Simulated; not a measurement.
Ar+, configuration [Ne] 3s2 3p5 (the NIST ground configuration). Calculated with a radial shooting solver on a logarithmic mesh with Libxc functionals: scalar-relativistic Kohn-Sham, r2SCAN, spin-polarised, spherical densities, finite nucleus; open shells are filled with parallel spins first; meta-GGA in the generalised Kohn-Sham scheme; Fermi nuclear charge, rms radius 3.4274 fm.

Local quantities along the radius. ELF = 1/(1 + alpha^2) is the electron localisation function; alpha = (tau - tau_W)/tau_unif compares the Pauli kinetic energy density with that of the uniform gas (summed over spins); 4 pi r^2 rho is in e/bohr. tau is taken from the large components.

r (bohr)	ELF	alpha	4 pi r^2 rho
0.005747	1.000	0.01305	1.355
0.007306	1.000	0.01398	2.062
0.009287	1.000	0.01533	3.090
0.01181	1.000	0.01729	4.543
0.01501	1.000	0.02021	6.517
0.01908	0.999	0.02468	9.065
0.02426	0.999	0.03190	12.12
0.03083	0.998	0.04424	15.44
0.0392	0.996	0.06702	18.49
0.04983	0.987	0.1130	20.53
0.06335	0.956	0.2151	20.85
0.08053	0.827	0.4574	19.26
0.1024	0.503	0.9935	16.59
0.1301	0.260	1.687	14.66
0.1654	0.287	1.578	15.19
0.2103	0.548	0.9086	18.12
0.2674	0.781	0.5293	20.88
0.3399	0.857	0.4079	20.17
0.4321	0.820	0.4691	15.15
0.5493	0.483	1.034	8.722
0.6983	0.103	2.948	4.845
0.8877	0.259	1.694	4.568
1.128	0.778	0.5338	5.454
1.435	0.875	0.3775	5.005
1.824	0.832	0.4491	3.203
2.318	0.658	0.7216	1.401
2.947	0.297	1.539	0.4020
3.747	0.047	4.504	0.07067
4.763	0.003	18.64	0.006964

On this mesh the ELF has minima near r = 0.15, 0.70 bohr, which separate the shells, and maxima near 0.34 (0.86), 1.4 (0.88).

The calculation behind this took 0.12 s on one thread (processor not recorded).
